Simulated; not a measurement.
Initial-state core-level shifts of the berkelium ion Bk2+ when its valence configuration changes from [Rn] 5f9. All-electron calculation, Dirac Kohn-Sham, PBE, spin-unpolarised, spherical densities, point nucleus; open shells fill j = l - 1/2 first. Program: a radial shooting solver on a logarithmic mesh with Libxc functionals. Shifts are changes of the shell-averaged eigenvalues in eV (positive: less bound).

| valence | 3s | 4p | 5s | 6s |
|---|---|---|---|---|
| 5f7 7s2 | -14.628 | -14.532 | -14.379 | -10.615 |
| 5f8 6d1 | -5.114 | -5.091 | -5.049 | -3.328 |
| 5f7.5 6d1 7s0.5 | -8.757 | -8.709 | -8.625 | -5.938 |
| 5f7 6d2 | -10.691 | -10.617 | -10.479 | -6.700 |
| 5f7 6d1 7s1 | -12.607 | -12.523 | -12.380 | -8.620 |
| 5f7 7s1.5 7p0.5 | -15.119 | -15.024 | -14.870 | -11.101 |
| 5f8 7p1 | -7.881 | -7.856 | -7.814 | -6.168 |
| 5f7 7s0.5 7p1.5 | -16.086 | -15.994 | -15.837 | -12.059 |
| 5f6 6d1 7p2 | -22.757 | -22.573 | -22.241 | -15.996 |

Run times: 10 timed runs behind this needed 0.2 to 0.22 s of wall time each (median 0.22 s), on one thread of Arm Neoverse V2. The hosts were shared with other jobs, which can slow a run.
